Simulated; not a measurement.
Isolated molecules relaxed with PBE0-D4/def2-TZVP; ΔE leaves out vibrations. CBS: MP2 limit from def2 TZ/QZ plus the TZ coupled-cluster correction, frozen cores. This one scheme is used for every species. Functionals use def2-TZVPP. B3LYP here is the variant with VWN-RPA as its local correlation; programs differ in this. Each species was taken in one conformer, which may not be the lowest.

Consider the ligand exchange at a B–S bond: `OB(S)S` + `O=CO` → `O=COB(O)S` + H₂S.

`OB(S)S`:

```xyz
7

O    -0.520   -1.336   -0.213
B     0.021   -0.107   -0.012
S     1.823    0.089    0.159
S    -1.065    1.338    0.085
H     0.117   -2.053   -0.253
H     1.827    1.420    0.330
H    -2.204    0.649   -0.096
```

`O=CO`:

Z-matrix (Å, degrees):
```
C
O 1 1.194
O 1 1.335 2 125.1
H 1 1.099 2 125.1 3 -180.0
H 3 0.969 1 107.3 2 0.0
```

`O=COB(O)S`:

Cartesian coordinates in Å:
```
O -1.489 0.945 1.145
C -1.220 -0.225 1.187
O -0.281 -0.838 0.469
B 0.541 -0.162 -0.461
O 0.449 1.154 -0.703
S 1.729 -1.237 -1.295
H -1.735 -0.940 1.841
H -0.250 1.549 -0.154
H 2.256 -0.244 -2.029
```

H₂S:

Z-matrix (Å, degrees):
```
S
H 1 1.341
H 1 1.341 2 92.3
```

```
             level  ΔE (kcal/mol)  difference from CCSD(T)/CBS
         r2SCAN-D4           -9.6                          1.0
           PBE0-D4           -8.8                          1.8
          B3LYP-D4          -10.9                         -0.3
            r2SCAN           -9.4                          1.2
             B3LYP          -10.8                         -0.2
     HF/def2-TZVPP          -13.4                         -2.8
SCS-MP2/def2-TZVPP          -10.4                          0.2
    MP2/def2-QZVPP           -9.4                          1.2
      HF/CBS(def2)          -13.7                         -3.1
    CCSD/CBS(def2)          -11.1                         -0.5
       CCSD(T)/CBS          -10.6                            0
```

Largest T1 diagnostic among the species: 0.016.

From PBE to PBE0 (25 % exact exchange), in def2-TZVPP and without D4, ΔE moves by −1.0 kcal/mol. In def2-TZVPP, CCSD(T) changes the Hartree–Fock value by +2.2 kcal/mol (the triples alone add +0.4 kcal/mol) and MP2 changes it by +3.8 kcal/mol.

CCSD(T)/CBS has its own doubt, a few kJ/mol and more with outer-core shells, so smaller differences from it don't rank the levels.

Wall-clock times of runs on species here (3 to 9 atoms): PBE0-D4/def2-TZVPP single point (4 runs), 0.25 to 2.8 s each on 2 to 4 threads; B3LYP-D4/def2-TZVPP single point (4 runs), 0.25 to 4.1 s each on 2 to 4 threads; CCSD(T)/def2-TZVPP single point (4 runs), 0.3 s to 2.7 min each on 2 to 4 threads, plus one NVIDIA H100 GPU for one of the runs; CCSD(T)/def2-QZVPP single point (3 runs), 6 s to 8 min each on 2 threads, plus one NVIDIA H100 GPU for one of the runs; MP2/def2-QZVPP single point, 19 s on 4 threads; PBE0-D4/def2-TZVP vibrational analysis (3 runs), 2.9 s to 2.2 min each on 2 to 4 threads. They ran on various AMD EPYC and Arm Neoverse processors (where recorded). Some hosts and some GPUs were shared, and the program was a development build.
